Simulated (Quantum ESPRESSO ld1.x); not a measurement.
All-electron atom: the nobelium ion No4+ in [Xe] 4f14 5d10 5f12 6s1.5 6p6 7s0.5 (fractional occupations, a model configuration). Method: Dirac Kohn-Sham, relativistic LDA (MacDonald-Vosko exchange, VWN5 correlation), spin-unpolarised, spherical densities, point nucleus; open shells fill j = l - 1/2 first; computed with ld1.x of Quantum ESPRESSO 7.5.

Radial electron density D(r) = 4 pi r^2 rho(r):

r (bohr)  D(r) (e/bohr)
0.000911          37.50
0.001245          53.11
0.001687          72.77
0.002304          97.24
0.003123          123.4
0.004266          148.5
0.005782          165.1
0.007899          167.8
0.01071           157.1
0.01463           145.5
0.01982           153.4
0.02708           184.1
0.0367            201.9
0.05014           179.9
0.06795           166.8
0.09283           197.0
0.1258            181.1
0.1719            133.2
0.2329            150.4
0.3182            117.8
0.4313            61.05
0.5892            54.85
0.7985            39.96
1.091             21.86
1.478             10.50
2.02              3.121
2.737            0.6223
3.74            0.09297
5.068          0.006324

D(r) has 5 maxima, at r = 0.00712, 0.0361, 0.102, 0.246, 0.540 bohr, and minima at 0.0156, 0.0632, 0.179, 0.523 bohr, inside which lie 2.14, 10.70, 30.38, 64.68 electrons.

Time and hardware: the run behind this took 1.8 s of wall time on one thread (processor not recorded).
